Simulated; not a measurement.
Reaction (cleavage of the Al–Si bond): `C[SiH](C)[AlH2]` + `CCO` → `CC[O][AlH2]` + `C[SiH2]C`

Isolated molecules relaxed with PBE0-D4/def2-TZVP; ΔE leaves out vibrations. CBS: MP2 limit from def2 TZ/QZ plus the TZ coupled-cluster correction, frozen cores. Functionals use def2-TZVPP. One conformer a species, not always the lowest.

`C[SiH](C)[AlH2]`:

```xyz
13

C     0.960    1.497    0.320
Si   -0.016   -0.108    0.462
C    -1.797    0.170   -0.088
Al    1.062   -1.989   -0.706
H     1.985    1.368    0.674
H     1.005    1.840   -0.716
H     0.492    2.287    0.915
H    -0.048   -0.489    1.913
H    -2.265    0.959    0.507
H    -1.843    0.468   -1.138
H    -2.392   -0.739    0.027
H     0.213   -3.218   -1.263
H     2.643   -2.046   -0.907
```

`CCO`:

Z-matrix (Å, degrees):
```
C
C 1 1.513
H 1 1.092 2 110.6
H 1 1.093 2 110.8 3 120.4
H 1 1.095 2 111.1 3 -120.1
O 2 1.413 1 112.9 3 56.8
H 2 1.099 1 110.2 3 -178.8
H 2 1.093 1 110.3 3 -60.9
H 6 0.961 2 108.2 1 58.8
```

`CC[O][AlH2]`:

Z-matrix (Å, degrees):
```
C
C 1 1.512
H 1 1.092 2 110.4
H 1 1.093 2 110.6 3 120.1
H 1 1.093 2 110.8 3 -119.9
O 2 1.403 1 111.0 3 57.1
H 2 1.097 1 109.6 3 -62.6
H 2 1.100 1 109.8 3 -179.8
Al 6 1.687 2 133.7 1 115.7
H 9 1.585 6 118.7 2 0.6
H 9 1.577 6 116.4 2 -179.4
```

`C[SiH2]C`:

```xyz
11

C    -1.434    0.297    0.596
Si    0.244   -0.519    0.446
C     1.214    0.171   -0.999
H    -1.994   -0.111    1.441
H    -2.027    0.139   -0.308
H    -1.331    1.374    0.749
H     0.069   -1.989    0.270
H     1.013   -0.310    1.706
H     0.680    0.011   -1.939
H     2.191   -0.309   -1.080
H     1.375    1.246   -0.882
```

| level | ΔE (kJ/mol) |
| --- | --- |
| r2SCAN-D4 | -149.5 |
| MP2/def2-TZVPP | -159.9 |
| CCSD/def2-TZVPP | -151.7 |
| MP2/def2-QZVPP | -160.4 |

Question: What does CCSD(T)/CBS give? (Best estimate.)

Answer: Computed: -149.6 kJ/mol. The listed levels differ from it by 0.1, -10.3, -2.1, -10.8 kJ/mol.

Largest T1 diagnostic among the species: 0.012.

At CCSD(T), def2-SVP lies −5.3 kJ/mol from the extrapolated value and def2-TZVPP −0.3 kJ/mol. Leaving LDA and LC-ωPBE aside and taking each functional with its dispersion term where it has one, the values, not all of them listed here, spread over 30.3 kJ/mol, from CAM-B3LYP-D4 to PBE-D4. LDA lies −5.8 kJ/mol from PBE without D4. In def2-TZVPP, CCSD(T) changes the Hartree–Fock value by +14.8 kJ/mol (the triples alone add +1.8 kJ/mol) and MP2 changes it by +4.8 kJ/mol.

CCSD(T)/CBS has its own doubt, a few kJ/mol and more with outer-core shells, so smaller differences from it don't rank the levels.

Wall times of runs on species here (9 to 13 atoms): PBE-D4/def2-TZVPP single point (4 runs), 2.1 to 3.7 s each; PBE0-D4/def2-TZVPP single point (4 runs), 2.2 to 3.9 s each; CAM-B3LYP-D4/def2-TZVPP single point (4 runs), 2.4 to 6.5 s each; B3LYP-D4/def2-TZVPP single point (4 runs), 2.5 to 7 s each; PBE0-D4/def2-TZVP relaxation (4 runs), 10 to 45 s each; PBE0-D4/def2-TZVP vibrational analysis (4 runs), 63 s to 3.6 min each. They ran on 2 to 4 threads of Arm Neoverse V1 (where recorded). Some hosts were shared, and the program was a development build.
